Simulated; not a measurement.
# A substitution series on Si: CH3 to NH2

Gas-phase molecules. On one Si centre, n of the CH3 ligands are replaced by NH2. The HOMO–LUMO gap y in eV at wB97M-V/def2-TZVPP. Shapes: PBE0-D4/def2-TZVP. Flexible molecules stand in one conformer, not always the lowest. Programs: an electronic-structure code.

| molecule | n | y (eV) |
| --- | --- | --- |
| Si(CH3)4 | 0 | 12.79 |
| Si(CH3)3(NH2) | 1 | ? |
| Si(CH3)2(NH2)2 | 2 | 11.43 |
| Si(CH3)(NH2)3 | 3 | 11.30 |
| Si(NH2)4 | 4 | 11.29 |

**Question.** Fit y = c + s·n to the known rows and predict Si(CH3)3(NH2).

**Answer.** 
1. Means of the 4 rows: n = 2.25000, y = 11.703.
2. Σ(Δn)² = 8.75, Σ(Δn·Δy) = -3.4025, so the slope is -3.4025/8.75 = -0.38886.
3. Intercept: 11.703 − (-0.38886) × 2.25000 = 12.578. The largest residual of the fit is 0.37.
4. Si(CH3)3(NH2): 12.578 + (-0.38886) × 1 = 12.19 eV.

The run gave 11.47 eV, so the prediction is off by +0.72 eV, more than the largest residual. The steps per swap are uneven (-1.32, -0.04, -0.13, -0.01), so a line is a poor model. Other levels give for Si(CH3)3(NH2): PBE-D4/def2-TZVPP 5.58; B3LYP-D4/def2-TZVPP 7.20 eV. Orbital gaps aren't excitation energies, and the LUMO depends on the basis.

Time and hardware: 15 timed runs behind this (inputs of 13 to 17 atoms) needed 1.8 to 13 s of wall time each (median 5.5 s), on 2 to 8 threads of various AMD EPYC, Arm Neoverse and Intel Xeon processors, plus one NVIDIA H100 GPU for 3 of the runs. The hosts and some GPUs were shared, so the times are rough. The program was a development build.
